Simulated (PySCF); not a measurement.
PySCF input (PW6B95/def2-TZVPD):

```python
from pyscf import gto, scf, dft

mol = gto.M(
    atom='''
    B    -0.80708184    0.23355661   -0.04263948
    N     0.70790059   -0.11185525    0.01263700
    H    -1.54209566   -0.74848484   -0.37384746
    H    -1.13051212    1.32525768   -0.32548686
    H    -1.51449509   -0.44506862    0.76568210
    H     0.92283706   -1.07938073    0.26504867
    H     1.19131778    0.49176416    0.68657754
    H     1.15305309    0.07111606   -0.89323561
    ''',
    basis='def2-tzvpd',
    charge=1,
    spin=1,
    verbose=4,
)

mf = dft.UKS(mol, xc='pw6b95').density_fit(auxbasis='def2-universal-jkfit')
mf.grids.level = 3
mf.conv_tol = 1e-9
mf.max_cycle = 100
mf.max_memory = 1500
mf.kernel()
if not mf.converged:
    mf = mf.newton()
    mf.kernel(mf.make_rdm1())
for _ in range(2):
    mo, _, stable, _ = mf.stability(return_status=True)
    if stable:
        break
    mf.kernel(mf.make_rdm1(mo, mf.mo_occ))
mf.analyze()
```

Output:

```
PySCF version 2.14.0

[INPUT] verbose = 4
[INPUT] num. atoms = 8
[INPUT] num. electrons = 17
[INPUT] charge = 1
[INPUT] spin (= nelec alpha-beta = 2S) = 1
[INPUT] symmetry False subgroup None
[INPUT] Mole.unit = angstrom
[INPUT] Symbol           X                Y                Z      unit          X                Y                Z       unit  Magmom
[INPUT]  1 B     -0.807081840000   0.233556610000  -0.042639480000 AA   -1.525163637710   0.441358027482  -0.080576939294 Bohr   0.0
[INPUT]  2 N      0.707900590000  -0.111855250000   0.012637000000 AA    1.337738238518  -0.211375788095   0.023880469036 Bohr   0.0
[INPUT]  3 H     -1.542095660000  -0.748484840000  -0.373847460000 AA   -2.914138455280  -1.414431355989  -0.706469311764 Bohr   0.0
[INPUT]  4 H     -1.130512120000   1.325257680000  -0.325486860000 AA   -2.136358287301   2.504374059676  -0.615081022545 Bohr   0.0
[INPUT]  5 H     -1.514495090000  -0.445068620000   0.765682100000 AA   -2.861980937099  -0.841057798438   1.446929467482 Bohr   0.0
[INPUT]  6 H      0.922837060000  -1.079380730000   0.265048670000 AA    1.743909300999  -2.039733963833   0.500869395980 Bohr   0.0
[INPUT]  7 H      1.191317780000   0.491764160000   0.686577540000 AA    2.251264331525   0.929299580277   1.297443513878 Bohr   0.0
[INPUT]  8 H      1.153053090000   0.071116060000  -0.893235610000 AA    2.178954547183   0.134389876458  -1.687970667609 Bohr   0.0

nuclear repulsion = 41.1389095132206
number of shells = 56
number of NR pGTOs = 170
number of NR cGTOs = 128
basis = def2-tzvpd
ecp = {}

******** <class 'pyscf.df.df_jk.DFUKS'> ********
method = DFUKS
initial guess = minao
damping factor = 0
level_shift factor = 0
DIIS = <class 'pyscf.scf.diis.CDIIS'>
diis_start_cycle = 1
diis_space = 8
diis_damp = 0
SCF conv_tol = 1e-09
SCF conv_tol_grad = None
SCF max_cycles = 100
direct_scf = False
number electrons alpha = 9  beta = 8
XC library pyscf.dft.libxc version 7.1.2
    S. Lehtola, C. Steigemann, M. J. T. Oliveira, and M. A. L. Marques,  SoftwareX 7, 1–5 (2018)
XC functionals = pw6b95
    Y. Zhao and D. G. Truhlar,  J. Phys. Chem. A 109, 5656 (2005)
radial grids:
    Treutler-Ahlrichs [JCP 102, 346 (1995); DOI:10.1063/1.469408] (M4) radial grids

becke partition: Becke, JCP 88, 2547 (1988); DOI:10.1063/1.454033
pruning grids: <function nwchem_prune>
grids dens level: 3
symmetrized grids: False
atomic radii adjust function: <function treutler_atomic_radii_adjust>
small_rho_cutoff = 0
Set gradient conv threshold to 3.16228e-05
tot grids = 86800
******** <class 'pyscf.df.df.DF'> ********
auxbasis = def2-universal-jkfit
init E= -83.2972148727675
  alpha nocc = 9  HOMO = -0.226218790375333  LUMO = -0.0281903565288726
  beta  nocc = 8  HOMO = -0.413835712961474  LUMO = -0.226218790375325
[...]
  beta  nocc = 8  HOMO = -0.602990840734329  LUMO = -0.357798373694278
  HOMO = -0.508387253278  LUMO = -0.357798373694  gap/eV = 4.09773
Extra cycle  E= -83.0099326982184  delta_E= -9.81e-13  |g|= 7.55e-07  |ddm|= 1.67e-06
converged SCF energy = -83.0099326982184  <S^2> = 0.75196991  2S+1 = 2.0019689
uhf_internal: lowest eigs of H = [0.30188117 0.4926492  0.50602218]
<class 'pyscf.df.df_jk.DFUKS'> wavefunction is stable in the internal stability analysis
**** SCF Summaries ****
Total Energy =                         -83.009932698218407
Nuclear Repulsion Energy =              41.138909513220597
One-electron Energy =                 -187.041789994409584
Two-electron Energy =                   62.892947782970580
Two-electron Coulomb Energy =           75.926762152705152
DFT Exchange-Correlation Energy =      -13.033814369734568
HOMO-LUMO gap [eV] =                     4.097732132673075
**** MO energy ****
                             alpha | beta                alpha | beta
MO #1   energy= -14.7844490468873  | -14.7847244977247  occ= 1 | 1
MO #2   energy= -7.09844987440194  | -7.09344388514005  occ= 1 | 1
MO #3   energy= -1.22484950375916  | -1.22343786532874  occ= 1 | 1
MO #4   energy= -0.86133184949451  | -0.825822471482818 occ= 1 | 1
MO #5   energy= -0.808908150288728 | -0.807741211122076 occ= 1 | 1
MO #6   energy= -0.805029856190992 | -0.800308165282596 occ= 1 | 1
MO #7   energy= -0.723727620140389 | -0.705820831056817 occ= 1 | 1
MO #8   energy= -0.610344840591168 | -0.602990840734329 occ= 1 | 1
MO #9   energy= -0.508387253278041 | -0.357798373694278 occ= 1 | 0
MO #10  energy= -0.2037137281482   | -0.201244409678324 occ= 0 | 0
MO #11  energy= -0.148596451394248 | -0.141548011992686 occ= 0 | 0
MO #12  energy= -0.127943077725667 | -0.125525154766177 occ= 0 | 0
MO #13  energy= -0.125190504027609 | -0.119709170738217 occ= 0 | 0
MO #14  energy= -0.124838562516342 | -0.100159450738179 occ= 0 | 0
MO #15  energy= -0.0980296496740246 | -0.0925345896219861 occ= 0 | 0
MO #16  energy= -0.0876315609282838 | -0.0819968839033139 occ= 0 | 0
MO #17  energy= -0.070371884468658 | -0.059262793530931 occ= 0 | 0
MO #18  energy= -0.0630041004442606 | -0.056574646057122 occ= 0 | 0
MO #19  energy= -0.047694067363938 | -0.0429834889137248 occ= 0 | 0
MO #20  energy= -0.0412756861271473 | -0.0274813159306982 occ= 0 | 0
MO #21  energy= -0.0342446771630158 | -0.0244289035757872 occ= 0 | 0
MO #22  energy= -0.00702390633482565 | -0.000338184703457265 occ= 0 | 0
MO #23  energy= 0.00603312998314662 | 0.0116709643859904 occ= 0 | 0
MO #24  energy= 0.0200512310073531 | 0.0263388306211282 occ= 0 | 0
MO #25  energy= 0.0346379170495742 | 0.0419908380115803 occ= 0 | 0
MO #26  energy= 0.0496547563661366 | 0.0645045080649568 occ= 0 | 0
MO #27  energy= 0.0597366476252596 | 0.0672287951761516 occ= 0 | 0
MO #28  energy= 0.0873651334879029 | 0.0913845301373184 occ= 0 | 0
MO #29  energy= 0.0907416776180044 | 0.095863251779079  occ= 0 | 0
MO #30  energy= 0.095017494850079  | 0.103904732489948  occ= 0 | 0
MO #31  energy= 0.108417462682133  | 0.115246087334595  occ= 0 | 0
MO #32  energy= 0.110919706966844  | 0.11585948944241   occ= 0 | 0
MO #33  energy= 0.116111494243344  | 0.119470065050562  occ= 0 | 0
MO #34  energy= 0.154037960186951  | 0.157131856668268  occ= 0 | 0
MO #35  energy= 0.154847779401308  | 0.162958202638278  occ= 0 | 0
MO #36  energy= 0.160923866815252  | 0.165418196118272  occ= 0 | 0
MO #37  energy= 0.161040803186915  | 0.167182723142384  occ= 0 | 0
MO #38  energy= 0.175823757764191  | 0.184250778013629  occ= 0 | 0
MO #39  energy= 0.177634428069744  | 0.186676046428779  occ= 0 | 0
MO #40  energy= 0.192498068588975  | 0.196756346773489  occ= 0 | 0
MO #41  energy= 0.198710383649073  | 0.207270008471158  occ= 0 | 0
MO #42  energy= 0.217097104345305  | 0.225702755046054  occ= 0 | 0
MO #43  energy= 0.237365184730301  | 0.24428229918585   occ= 0 | 0
MO #44  energy= 0.251786221258975  | 0.256550490815368  occ= 0 | 0
MO #45  energy= 0.264396435389919  | 0.267879817931276  occ= 0 | 0
MO #46  energy= 0.280695649542621  | 0.289157117709346  occ= 0 | 0
MO #47  energy= 0.293315610203293  | 0.297593224820581  occ= 0 | 0
MO #48  energy= 0.302826740480968  | 0.306369219841753  occ= 0 | 0
MO #49  energy= 0.309894470148563  | 0.319863981084026  occ= 0 | 0
MO #50  energy= 0.319550982385822  | 0.326439867402522  occ= 0 | 0
MO #51  energy= 0.370734891560653  | 0.373205581215529  occ= 0 | 0
MO #52  energy= 0.394053441896428  | 0.414270611697395  occ= 0 | 0
MO #53  energy= 0.427628072262383  | 0.437263661943843  occ= 0 | 0
MO #54  energy= 0.474361038185411  | 0.483267035816223  occ= 0 | 0
MO #55  energy= 0.476494541744378  | 0.483932612932926  occ= 0 | 0
MO #56  energy= 0.491515349707089  | 0.49367364513223   occ= 0 | 0
MO #57  energy= 0.498583216435378  | 0.501690940038189  occ= 0 | 0
MO #58  energy= 0.532837654870447  | 0.542772344185872  occ= 0 | 0
MO #59  energy= 0.570170841870633  | 0.585085055936624  occ= 0 | 0
MO #60  energy= 0.590803165071275  | 0.604066678242196  occ= 0 | 0
MO #61  energy= 0.623103028889638  | 0.625844408435475  occ= 0 | 0
MO #62  energy= 0.653387237737538  | 0.656860387670156  occ= 0 | 0
MO #63  energy= 0.690212556423749  | 0.701480817451889  occ= 0 | 0
MO #64  energy= 0.727135595623066  | 0.736233194616362  occ= 0 | 0
MO #65  energy= 0.780058604083203  | 0.788719658337538  occ= 0 | 0
MO #66  energy= 0.920883354785201  | 0.932994788322118  occ= 0 | 0
MO #67  energy= 0.923316351577001  | 0.952252389981343  occ= 0 | 0
MO #68  energy= 1.03699628646679   | 1.03954021167913   occ= 0 | 0
MO #69  energy= 1.04825391000486   | 1.05556770554636   occ= 0 | 0
MO #70  energy= 1.05747447324492   | 1.07344544425419   occ= 0 | 0
MO #71  energy= 1.10847551455871   | 1.12010492686075   occ= 0 | 0
MO #72  energy= 1.14106524920541   | 1.14747858430692   occ= 0 | 0
MO #73  energy= 1.19915152236458   | 1.21129858434196   occ= 0 | 0
MO #74  energy= 1.26506765350744   | 1.2791363508893    occ= 0 | 0
MO #75  energy= 1.36552838417204   | 1.37686869877535   occ= 0 | 0
MO #76  energy= 1.37591886058446   | 1.40139997303701   occ= 0 | 0
MO #77  energy= 1.40037189125712   | 1.40278164142801   occ= 0 | 0
MO #78  energy= 1.54402033543197   | 1.55542858430095   occ= 0 | 0
MO #79  energy= 1.55071200166245   | 1.5703896159848    occ= 0 | 0
MO #80  energy= 1.60880735377757   | 1.63794924853047   occ= 0 | 0
MO #81  energy= 1.64465915960795   | 1.66495411545965   occ= 0 | 0
MO #82  energy= 1.6593027186868    | 1.68203769092138   occ= 0 | 0
MO #83  energy= 1.68514236744091   | 1.6953492745083    occ= 0 | 0
MO #84  energy= 1.70965953018036   | 1.73588720033839   occ= 0 | 0
MO #85  energy= 1.72909285302797   | 1.74438586098053   occ= 0 | 0
MO #86  energy= 1.73551157252423   | 1.76065793386955   occ= 0 | 0
MO #87  energy= 1.77656802259498   | 1.78776554904504   occ= 0 | 0
MO #88  energy= 1.79391131296696   | 1.80710877010165   occ= 0 | 0
MO #89  energy= 1.89666706837196   | 1.90619427344157   occ= 0 | 0
MO #90  energy= 1.92002358423885   | 1.94222213861753   occ= 0 | 0
MO #91  energy= 1.96334915697961   | 1.99825420803035   occ= 0 | 0
MO #92  energy= 1.98835165476018   | 2.00493423105706   occ= 0 | 0
MO #93  energy= 2.09012175204521   | 2.09482149158631   occ= 0 | 0
MO #94  energy= 2.09516808381222   | 2.12244029732255   occ= 0 | 0
MO #95  energy= 2.18693267814866   | 2.20259700199569   occ= 0 | 0
MO #96  energy= 2.20415568416883   | 2.22223089070832   occ= 0 | 0
MO #97  energy= 2.25550828841654   | 2.26175357380728   occ= 0 | 0
MO #98  energy= 2.29595168321684   | 2.31547343708027   occ= 0 | 0
MO #99  energy= 2.35119563653207   | 2.36112386309511   occ= 0 | 0
MO #100 energy= 2.51009649127379   | 2.5145955049901    occ= 0 | 0
MO #101 energy= 2.53118904371499   | 2.54090231034613   occ= 0 | 0
MO #102 energy= 2.5742793315144    | 2.57570205708752   occ= 0 | 0
MO #103 energy= 2.58303598001482   | 2.58879328585227   occ= 0 | 0
MO #104 energy= 2.62160889824491   | 2.63753200124148   occ= 0 | 0
[...]
```
